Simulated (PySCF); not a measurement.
Here is a job for PySCF.
```python
from pyscf import gto, scf, dft

mol = gto.Mole()
mol.atom = '''
    Br   -0.00000000   -0.00000000   -1.14062493
    Br    0.00000000    0.00000000    1.14062493
'''
mol.basis = '6-31g*'
mol.verbose = 4
mol.build()

mf = dft.RKS(mol)
mf.xc = 'wb97m_v'
mf.grids.atom_grid = (99, 590)
mf.grids.prune = None
mf.kernel()
```

**Question.** Give the nuclear repulsion energy at this geometry, which depends on neither functional nor basis.

**Answer.** 284.1609 Eh

**Question.** Estimate the total energy that WB97M-V/6-31G* returns for this input.

**Answer.** -5147.3955 Eh

**Question.** What HOMO energy does WB97M-V/6-31G* give?

**Answer.** -10.30 eV
